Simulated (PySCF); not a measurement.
Ligand series L-Cu-X. Gas-phase values, no solvent. One relaxed conformer stands for each flexible species; it need not be the lowest. Multiplicities are imposed; where one is given, others were not computed.

All values below come from B3LYP-D3(BJ)/def2-TZVP // TPSS-D3(BJ)/def2-SVP (PySCF 2.14.0). B3LYP has the VWN-RPA correlation part, as in Gaussian. 

A: L = NH3, X = CH3
B: L = CNH, X = OH
C: L = NH3, X = CN ([Cu(NH3)(CN)])
D: L = H2O, X = F ([Cu(H2O)(F)])

A design calls for the highest mean distance from the central atom to its bonded neighbours in this set. Which member fits?

A (1.939 Å); next is C (1.893 Å).
